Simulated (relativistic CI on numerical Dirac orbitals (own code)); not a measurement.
## Radial parameters of Cm15+

Calculated at this level of theory: Dirac-Coulomb-Breit CI, orbitals from a KLI potential per configuration, QED by a radiative potential, unscaled Slater integrals (own radial code, finite nucleus).

Slater integrals F^k, G^k are unscaled and averaged over j, outside the closed core [Xe] 4f14; ζ comes from projecting the Hamiltonian with its Breit term on Σ l·s of the shell.

- 5d¹⁰5f6s²: ζ(5f) = 4413.7 cm⁻¹; <r>(5f) = 0.9252, <r^2>(5f) = 0.9751 (bohr units).
- 5d¹⁰6s²6p: ζ(6p) = 121750 cm⁻¹; <r>(6p) = 1.295, <r^2>(6p) = 1.862 (bohr units).
- 5d¹⁰5f6s6p: ζ(5f) = 4530.3, G^3(5f,6s) = 49946, F^2(5f,6p) = 76956, G^2(5f,6p) = 39457, G^4(5f,6p) = 32108, G^1(6s,6p) = 101770, ζ(6p) = 118690 cm⁻¹; <r>(5f) = 0.9225, <r^2>(5f) = 0.9694, <r>(6s) = 1.163, <r^2>(6s) = 1.499, <r>(6p) = 1.3, <r^2>(6p) = 1.876 (bohr units).

Averages of the first 10 configurations, taken without configuration mixing, which lowers the lowest level and can move excited configurations by several eV; other configurations of the list can lie among them:

```json
{"Configuration": "5d¹⁰5f6s²", "Parity": "odd", "States": "14", "Average energy above the lowest level (eV)": "7.3"}
{"Configuration": "5d¹⁰6s²6p", "Parity": "odd", "States": "6", "Average energy above the lowest level (eV)": "15.9"}
{"Configuration": "5d¹⁰5f6s6p", "Parity": "even", "States": "168", "Average energy above the lowest level (eV)": "47.2"}
{"Configuration": "5d¹⁰5f³", "Parity": "odd", "States": "364", "Average energy above the lowest level (eV)": "71.3"}
{"Configuration": "5d¹⁰5f²6s", "Parity": "even", "States": "182", "Average energy above the lowest level (eV)": "38.4"}
{"Configuration": "5d¹⁰6s6p²", "Parity": "even", "States": "30", "Average energy above the lowest level (eV)": "57.7"}
{"Configuration": "5d¹⁰5f6s6d", "Parity": "odd", "States": "280", "Average energy above the lowest level (eV)": "97.9"}
{"Configuration": "5d¹⁰5f²6p", "Parity": "odd", "States": "546", "Average energy above the lowest level (eV)": "80.2"}
{"Configuration": "5d¹⁰6s²6d", "Parity": "even", "States": "10", "Average energy above the lowest level (eV)": "68.4"}
{"Configuration": "5d¹⁰6s²5g", "Parity": "even", "States": "18", "Average energy above the lowest level (eV)": "113.9"}
```

The calculation behind this needed 3.6 s on one thread of Arm Neoverse N1. The host was shared, so the time is rough.
